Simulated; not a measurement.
```yaml
crystal:
  periodic: [false, false, false]
  atoms:
    - {symbol: B, position_ang: [-0.195951, 1.236344, -1.024757]}
    - {symbol: B, position_ang: [0.559273, -0.013347, -0.193235]}
    - {symbol: C, position_ang: [-0.165912, -0.924978, 0.853640]}
    - {symbol: F, position_ang: [1.859004, -0.262405, -0.406640]}
    - {symbol: H, position_ang: [-0.746014, 1.055724, -2.074706]}
    - {symbol: H, position_ang: [-0.273449, 2.345064, -0.575212]}
    - {symbol: H, position_ang: [-1.245896, -0.782046, 0.917834]}
    - {symbol: H, position_ang: [0.259051, -0.720714, 1.844367]}
    - {symbol: H, position_ang: [0.038292, -1.979942, 0.641611]}
basis:
  gaussian: {orbitals: def2-TZVPD}
total_charge: 1
magnetization: {spin_polarized: true, initial_magnetization: 1}
hamiltonian: {xc: {name: PBE}, dispersion: d3bj}
scf: {lower_state_search: full}
output: {forces: true}
```

```sh
$ dft run in.yaml --threads 2 --pin off --events-out ev --progress --plain --max-ram 4352MiB
```

It prints (some lines left out):

```
Functional definition: PBE
956 factors; their error is unknown
mean field evaluation 1: about -5153.4819 eV, gradient 6.8e1 eV
mean field evaluation 2: about -5019.1204 eV, gradient 1.7e2 eV
mean field evaluation 4: about -5171.7877 eV, gradient 2.4e1 eV
mean field evaluation 8: about -5173.8142 eV, gradient 4.7e-1 eV
mean field evaluation 16: about -5173.7862 eV, gradient 3.7e-4 eV
mean field -5173.78624322 eV, -190.1331375202 hartree, gradient 3.6e-5 eV, S^2 0.752096; 1 other end points of the search recorded, 0 dependent functions left out
reference -5173.78629036 eV, -190.1331392525 hartree; 15, 14 occupied and 181, 182 virtual orbitals, 956 factors
Total energy: -5173.91105095 eV, -190.1377241197 hartree
Atom 0 at    -0.195951     1.236344    -1.024757 Å, force    -1.460266     1.673273    -0.989477 eV/Å
Atom 1 at     0.559273    -0.013347    -0.193235 Å, force     3.697976    -1.941192     0.475383 eV/Å
Atom 2 at    -0.165912    -0.924978     0.853640 Å, force    -1.675271    -0.069061     0.651077 eV/Å
Atom 3 at     1.859004    -0.262405    -0.406640 Å, force    -1.717706     0.847813    -0.165671 eV/Å
Atom 4 at    -0.746014     1.055724    -2.074706 Å, force     0.233610    -0.796886    -0.112096 eV/Å
Atom 5 at    -0.273449     2.345064    -0.575212 Å, force     0.482456    -0.119406     0.678715 eV/Å
Atom 6 at    -1.245896    -0.782046     0.917834 Å, force    -0.203680     0.051543    -0.003154 eV/Å
Atom 7 at     0.259051    -0.720714     1.844367 Å, force     0.364646     0.537711     0.122032 eV/Å
Atom 8 at     0.038292    -1.979942     0.641611 Å, force     0.278235    -0.183794    -0.656807 eV/Å
Dipole moment:    -0.542675     0.225346    -0.003610 e Å
```

Run time 6 s (2 threads of an AMD EPYC 7B13 on a shared host); peak host memory 0.37 GiB.
